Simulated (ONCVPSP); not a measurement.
# Cutoff test, Lu (Z = 71), ONCV

* Element: lutetium
* Generator: ONCVPSP 4.0.1
* Type: optimised norm-conserving Vanderbilt (ONCV)
* Functional: PBE
* Relativity: scalar-relativistic
* Frozen core: [Kr] 4d10
* Valence charge: 25
* Reference configuration: 4f14 5s2 5p6 5d1 6s2
* Partial waves: 5s+6s: rc 2.05 bohr, ncon 4, nbas 8, qcut 5.2 1/bohr, 2 projectors; 5p: rc 1.35 bohr, ncon 4, nbas 7, qcut 5.7 1/bohr, 1 projector; 5d: rc 2.80 bohr, ncon 3, nbas 8, qcut 4.5 1/bohr, 3 projectors, debl 2.3 Ha; 4f: rc 1.10 bohr, ncon 4, nbas 8, qcut 16.8 1/bohr, local
* Local potential: the f channel
* Core correction: Teter function, fcfact 3.25, rcfact 1.15

For each optimised wave give the share of its norm inside rc, the residual kinetic energy above qcut (Ha) and the cutoffs (Ha) for errors of 10, 1, 0.1 and 0.01 mHa per electron.

| wave | norm inside rc | residual KE | 10 mHa | 1 mHa | 0.1 mHa | 0.01 mHa |
| --- | --- | --- | --- | --- | --- | --- |
| 5s | 0.972 | 2.6e-05 | 3.9 | 9.1 | 11.9 | 26.6 |
| 6s | 0.076 | 4.3e-05 | 3.2 | 8.8 | 12.4 | 29.0 |
| 5p | 0.517 | 1.0e-02 | 16.3 | 65.0 | 80.7 | 107.5 |
| 5d | 0.567 | 1.1e-05 | 5.8 | 7.5 | 8.9 | 10.7 |
| d projector 2 | 0.200 | 6.9e-04 | 8.0 | 9.8 | 25.1 | 51.2 |
| d projector 3 | 0.158 | 6.2e-03 | 9.7 | 16.6 | 43.3 | 54.4 |
| 4f | 0.856 | 4.6e-06 | 102.1 | 115.5 | 126.2 | 135.6 |

The occupied waves need 116 Ha and 126 Ha for 1 and 0.1 mHa. Note: ghosts flagged at negative energy: s at -499.3 eV, p at -248.0 eV, d at -5.0 eV; no localised positive-energy state flagged. A true bound ghost makes a file unfit for plane-wave use. 4 of 4 tests not solved or not reliable.

Time and hardware: the ONCVPSP run behind this needed 4.8 s of wall time on one thread (processor not recorded).
